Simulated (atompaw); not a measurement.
## Ta (Z = 73): PAW (atompaw) pseudisation with LDA (PW92), scalar-relativistic reference atom.

```json
{
 "Element": "tantalum (Ta)",
 "Generator": "atompaw 4.2.0.5",
 "Type": "PAW",
 "Functional": "LDA (PW92)",
 "Relativity": "scalar-relativistic",
 "Frozen core": "[Xe] 4f14",
 "Valence charge": "5",
 "Reference configuration": "5d4 6s1 6p0",
 "Partial waves": "6s (bound); 6s channel at 0.05 Ry; 6p (bound, empty); 6p channel at 0.45 Ry; 5d (bound); 5d channel at 0.25 Ry; 5f channel at -0.05 Ry",
 "Local potential": "ultrasoft scheme with l = 4 at 0.5 Ry, radius 2.25 bohr",
 "Core correction": "smooth core density matched at 2.20 bohr",
 "Augmentation charge": "gaussian compensation charge, radius 2.25 bohr; PAW radius 3.00 bohr; waves and projectors: bloechl"
}
```

All-electron outer shells of the reference configuration (LDA (PW92), scalar-relativistic, ld1.x):

```
shell  level (eV)  outermost node (bohr)  outermost maximum (bohr)
   5p      -38.00                   0.58                      1.13
   4f      -23.24                      –                      0.44
   6s       -5.16                   1.33                      2.81
   5d       -2.83                   0.65                      1.62
   6p       -1.31                   1.61                      4.04
```

Problem. Does this generation succeed?

Solution. No. atompaw 4.2.0.5 stopped with "atompaw: The overlap operator has at least one negative eigenvalue!": the overlap operator built from these waves and projectors is not positive definite.

Timing: the atompaw run behind this lasted 41 s of wall time on one thread (processor not recorded).
